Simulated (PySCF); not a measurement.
**NMR parameters of Co(CN)(CO)4**

Co(CN)(CO)4, C5CoNO4, point group Cs.

Geometry:
```csv
atom,x (Å),y (Å),z (Å)
Co1,0.007,-0.008,-0.143
C2,0.149,0.001,1.738
N3,0.235,0.007,2.897
C4,-0.121,-0.016,-1.924
O5,-0.203,-0.021,-3.056
C6,1.814,-0.007,-0.121
O7,2.946,-0.007,-0.054
C8,-0.900,1.540,0.072
O9,-1.473,2.501,0.260
C10,-0.894,-1.557,0.084
O11,-1.462,-2.519,0.279
```

GIAO calculations in PySCF on the PBE0-D3(BJ)/def2-SVP structure: isolated species, non-relativistic, equivalent atoms averaged; basis pcSseg-1 (pcSseg-2 on Co).

Question: Give the isotropic shieldings (ppm) with B3LYP, PBE, PBE0.

Answer: 
| atoms | environment | B3LYP | PBE | PBE0 |
| --- | --- | --- | --- | --- |
| Co1 | Co bonded to 5 C | -3277 | -2261 | -3431 |
| O5/O7/O9/O11 | oxygen bonded to C | -96.5 | -83.2 | -96.3 |
| N3 | nitrogen bonded to C | -149.1 | -130.4 | -148.7 |
| C4/C6/C8/C10 | carbon bonded to Co, O | -36.0 | -21.8 | -32.1 |
| C2 | carbon bonded to Co, N | 67.8 | 80.4 | 70.3 |
| HOMO–LUMO gap (eV) | – | 5.79 | 3.57 | 6.31 |

Question: And the chemical shifts, against references computed in the same way?

Answer: 
| atoms | nucleus, reference | B3LYP | PBE | PBE0 |
| --- | --- | --- | --- | --- |
| O5/O7/O9/O11 | $^{17}$O, H2O | 430.5 | 417.8 | 430.9 |
| N3 | $^{15}$N, NH3 | 412.7 | 395.5 | 414.3 |
| C4/C6/C8/C10 | $^{13}$C, TMS | 215.2 | 201.9 | 216.5 |
| C2 | $^{13}$C, TMS | 111.4 | 99.6 | 114.1 |

Question: Which part of the shielding of Co1 depends on the functional?

Answer: Diamagnetic: B3LYP 2172, PBE 2174, PBE0 2173 ppm; paramagnetic: B3LYP -5449, PBE -4434, PBE0 -5604 ppm. The diamagnetic part, set mainly by inner electrons, hardly moves; the paramagnetic part goes with low-lying magnetically allowed excitations and carries the spread.

The averaged C atoms aren't alike in the static structure (σ from -54 to -30 ppm); the average presumes fast exchange among these sites. Unscaled 17O shifts of doubly bonded oxygen tend to come out too high, by tens of ppm or more. Experimental scales use liquid or dissolved standards, which lie at an offset from isolated NH3 (liquid NH3: subtract about 20 ppm) and H2O (liquid H2O: subtract about 36 ppm). Unscaled 15N shifts of sp2 nitrogen come out 20 to 40 ppm too high even then.

Wall-clock times with 11 atoms in the input: B3LYP/pcSseg-1 Co:pcSseg-2 NMR shielding, 71 s; PBE0/pcSseg-1 Co:pcSseg-2 NMR shielding, 95 s; PBE/pcSseg-1 Co:pcSseg-2 NMR shielding, 3.2 min. They ran on one thread of Arm Neoverse V1. This isn't a like-for-like benchmark. The hosts were shared with other jobs, which can slow a run.
